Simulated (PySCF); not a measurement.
# $^{29}$Si chemical shifts

A single conformation, one averaged value for each set of equivalent atoms, no solvent model, no relativistic terms. Shieldings: GIAO PBE0/pcSseg-1; GFN2-xTB structure; PySCF 2.14.0 with density-fitted response routines.

Shieldings were converted by a linear fit to measured shifts: $^{29}$Si (scatter 8.9 ppm rms, 25.8 ppm with the 6 outliers that the fit left out vs TMS, solution or neat liquid). A few per cent of atoms miss by over 2 rms, more outside the fitted compound classes.

Task: Give the $^{29}$Si shifts of `CS[SiH2]P([SiH3])[SiH3]`, `FC(F)(F)[SiH2]S`, `CN[Si@@H]1O[SiH2]O[Si@H](O)O1`.

Result: 
```
                                                       compound                                             environment  δ (ppm)
                    [CH3:1][S:2][SiH2:3][P:4]([SiH3:5])[SiH3:6]                        Si3: silicon bonded to P, S, 2 H    -24.8
                    [CH3:1][S:2][SiH2:3][P:4]([SiH3:5])[SiH3:6]                    Si5/6: silicon bonded to P, 3 H (×2)    -74.4
                                                FC(F)(F)[SiH2]S                             silicon bonded to C, S, 2 H    -34.6
[CH3:1][NH:2][Si@@H:3]1[O:4][SiH2:5][O:6][Si@H:7]([OH:8])[O:9]1   Si5: silicon bonded to 2 O, 2 H, in a 6-membered ring    -38.4
[CH3:1][NH:2][Si@@H:3]1[O:4][SiH2:5][O:6][Si@H:7]([OH:8])[O:9]1  Si3: silicon bonded to N, 2 O, H, in a 6-membered ring    -50.5
[CH3:1][NH:2][Si@@H:3]1[O:4][SiH2:5][O:6][Si@H:7]([OH:8])[O:9]1     Si7: silicon bonded to 3 O, H, in a 6-membered ring    -64.1
```

Task: Order these by $^{29}$Si shift, lowest first.
A. C[SiH2]P1CC=CC1
B. FCC[SiH2]F
C. Fc1csc(CC[SiH3])c1
D. C#C[C@@H](C)[C@H]1SC[Si@@H]1F
E. C#C[C@@H]1C[C@]1(CF)S[SiH3]
F. C#C[C@](C)([SiH3])C(=S)CF

Result: C (-66.6 ppm, silicon bonded to C, 3 H), E (-50.0 ppm, silicon bonded to S, 3 H), A (-39.3 ppm, silicon bonded to C, P, 2 H), F (-26.5 ppm, silicon bonded to C, 3 H), B (1.2 ppm, silicon bonded to C, F, 2 H), D (9.8 ppm, silicon bonded to 2 C, F, H, in a 4-membered ring).

Run times: 9 timed runs behind this (PBE0/pcSseg-1 NMR shielding; inputs of 9 to 18 atoms) needed 12 s to 2.6 min of wall time each (median 47 s), on one thread of various Arm Neoverse and Intel Xeon processors (where recorded). Some hosts were shared with other jobs, which can slow a run.
